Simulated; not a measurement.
`CC(C)(C)[NH][Hf]([F])([F])[F]` + `N=C=O` → `O=C=[N][Hf]([F])([F])[F]` + `CC(C)(C)N`  (ligand exchange at the Hf–N bond)

Computed with an electronic-structure code on PBE0-D4/def2-TZVP structures; ΔE is electronic, products minus reactants. CCSD(T)/CBS is the MP2 limit (def2-TZVPP, def2-QZVPP) plus CCSD(T) − MP2 in def2-TZVPP, frozen cores. This one scheme is used for every species. Functionals use def2-TZVPP. B3LYP here is the variant with VWN-RPA as its local correlation; programs differ in this. def2 core potentials past Kr. For Hf outer-core shells are correlated without core-valence functions, which leaves a few kJ/mol of doubt a bond. One conformer a species, not always the lowest.

`CC(C)(C)[NH][Hf]([F])([F])[F]`:

Cartesian coordinates in Å:
```
C -0.683 0.995 0.715
C 0.435 0.020 0.358
C 0.644 -0.965 1.505
C 1.724 0.792 0.089
N 0.029 -0.702 -0.848
Hf -1.676 -0.499 -1.900
F -1.547 -1.739 -3.342
F -1.840 1.299 -2.542
F -3.186 -0.885 -0.785
H -0.432 1.564 1.611
H -0.847 1.721 -0.090
H -1.619 0.465 0.922
H 0.946 -0.446 2.419
H -0.275 -1.518 1.707
H 1.428 -1.685 1.255
H 1.581 1.502 -0.728
H 2.530 0.107 -0.192
H 2.046 1.342 0.976
H 0.739 -1.369 -1.131
```

`N=C=O`:

Cartesian coordinates in Å:
```
N 0.215 -0.253 -0.690
C -0.275 -0.077 0.400
O -0.814 -0.029 1.427
H 0.874 0.358 -1.137
```

`O=C=[N][Hf]([F])([F])[F]`:

```xyz
7

O     2.962   -0.929   -1.080
C     1.915   -0.601   -0.699
N     0.831   -0.261   -0.303
Hf   -0.992    0.311    0.362
F    -1.202   -0.195    2.177
F    -2.345   -0.519   -0.675
F    -1.167    2.194    0.218
```

`CC(C)(C)N`:

Z-matrix (Å, degrees):
```
C
C 1 1.523
H 1 1.092 2 111.0
H 1 1.092 2 110.3 3 -120.7
H 1 1.094 2 110.8 3 119.7
C 2 1.523 1 110.0 3 61.6
C 2 1.530 1 109.8 3 -59.2
N 2 1.464 1 107.4 3 178.2
H 6 1.092 2 110.3 1 59.1
H 6 1.094 2 110.8 1 178.8
H 6 1.092 2 111.0 1 -61.6
H 7 1.094 2 110.6 1 -179.3
H 7 1.094 2 111.7 1 60.5
H 7 1.094 2 110.6 1 -59.7
H 8 1.014 2 110.0 1 179.4
H 8 1.014 2 110.0 1 62.3
```

CCSD(T)/CBS gives -13.3 kcal/mol.

(1) Another level gave -14.0 kcal/mol. Which?
A. MP2/def2-TZVPP
B. PBE0/def2-TZVPP
C. ωB97X-V/def2-TZVPP
D. B3LYP/def2-TZVPP

Largest T1 diagnostic among the species: 0.018.

## Answers

(1) C. ωB97X-V -14.0, PBE0 -15.1, B3LYP -16.3, MP2/def2-TZVPP -12.7 kcal/mol.

Leaving LDA and LC-ωPBE aside and taking each functional with its dispersion term where it has one, the values, not all of them listed here, spread over 2.7 kcal/mol, from BHLYP-D4 to PBE-D4. LDA lies +3.4 kcal/mol from PBE without D4. The D4 term adds +2.2 kcal/mol with B3LYP and +1.3 kcal/mol with PBE0; it sums over pairs of atoms, weighted by their polarisabilities, and B3LYP, whose exchange is more repulsive, gets the larger term. From BLYP to BHLYP (50 % exact exchange), in def2-TZVPP and without D4, ΔE moves by −1.6 kcal/mol.

CCSD(T)/CBS has its own doubt, a few kJ/mol and more with outer-core shells, so smaller differences from it don't rank the levels.

Wall-clock times of runs on species here (4 to 19 atoms): PBE-D4/def2-TZVPP single point (4 runs), 1.2 to 6 s each on 2 to 4 threads, plus one NVIDIA H100 GPU for one of the runs; LC-wPBE/def2-TZVPP single point (2 runs), 2.7 to 6 s each on 4 threads, plus one NVIDIA H100 GPU for one of the runs; wB97X-V/def2-TZVPP single point (4 runs), 3.2 to 17 s each on 2 to 4 threads, plus one NVIDIA H100 GPU for one of the runs; CCSD(T)/def2-QZVPP single point, 28 s on 2 threads; MP2/def2-QZVPP single point (3 runs), 5.5 to 42 s each on 4 threads, plus one NVIDIA H100 GPU for one of the runs; CCSD(T)/def2-TZVPP single point (4 runs), 3.2 s to 12 min each on 2 to 4 threads, plus one NVIDIA H100 GPU for one of the runs. They ran on AMD EPYC or AMD EPYC 7R13 (where recorded). Some hosts and some GPUs were shared, so the times are rough. The program was a development build.
